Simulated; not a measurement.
The numbers below are computed, except where a source is named.
Species: the protactinium ion Pa3+. Configuration: [Rn] 5f2. Code: a radial shooting solver on a logarithmic mesh with Libxc functionals. Model: Dirac Kohn-Sham, LDA (Slater exchange, Perdew-Wang correlation), spin-unpolarised, spherical densities, finite nucleus; open shells are shared between the two j in proportion to 2j + 1; Fermi nuclear charge, rms radius 5.6995 fm.

X-ray form factor f0, the Fourier transform of the density (f0(0) = 88):

sin(theta)/lambda (1/angstrom)  f0 (electrons)
0.05                                    87.055
0.1                                     84.431
0.15                                    80.652
0.2                                     76.333
0.25                                    71.972
0.3                                     67.862
0.4                                     60.727
0.5                                     54.806
0.6                                     49.705
0.8                                     41.330
1                                       34.933
1.25                                    28.767
1.5                                     23.907
2                                       17.446

Run time: the run behind this took 0.21 s of wall time on one thread (processor not recorded).
